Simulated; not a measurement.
Reaction (redistribution): `CCBCC` + `S[CH2][ZnH]` → `CCBS` + `CC[CH2][ZnH]`

Calculated with an electronic-structure code (gas phase, PBE0-D4/def2-TZVP geometries, no zero-point term in ΔE). CBS: MP2 limit from def2 TZ/QZ plus the TZ coupled-cluster correction, frozen cores. This one scheme is used for every species. Scalar relativity is left out up to krypton. One conformer a species, not always the lowest.

```
         level  ΔE (kJ/mol)
MP2/def2-TZVPP       -106.6
MP2/def2-QZVPP       -103.5
```

Question: What does CCSD(T)/CBS give? (Best estimate.)

Answer: The calculation gave: -99.4 kJ/mol. The listed levels differ from it by -7.2, -4.1 kJ/mol.

Largest T1 diagnostic among the species: 0.014.

In def2-TZVPP, CCSD(T) changes the Hartree–Fock value by −14.1 kJ/mol (the triples alone add −2.8 kJ/mol) and MP2 by −16.7 kJ/mol.

Wall times of runs on species here: CCSD(T)/def2-TZVPP single point (2 runs), 2.9 s to 20 min each. They ran on 2 to 4 threads of AMD EPYC (where recorded), plus one NVIDIA H100 GPU for one of the runs. Some shared hosts and GPUs; development build.
